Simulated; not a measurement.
Results at the PBE0-D4/def2-TZVP geometry: HOMO–LUMO gap (ωB97M-V/def2-TZVPP) 13.48 eV; LUMO energy (PBE/def2-TZVPP) -1.35 eV; HOMO energy (PBE/def2-TZVPP) -7.99 eV.

Each molecule was computed in one conformer, which needn't be the lowest.

(1) Which molecule gave them?
A. `CO[SiH](F)SC`
B. `C=C[SiH](N)OC`
C. `O=C=N[Si](F)(Cl)Cl`
D. `CO[Si](Cl)(Cl)N(C)C`

## Answers

(1) C. The others give `C=C[SiH](N)OC`: 11.66, -1.36, -6.06; `CO[Si](Cl)(Cl)N(C)C`: 11.67, -0.04, -5.63; `CO[SiH](F)SC`: 11.33, -0.83, -5.95.

Wall-clock time of a run on species here: PBE0-D4/def2-TZVP vibrational analysis, 2.6 min. It ran on 4 threads (processor not recorded). Development build of the program.
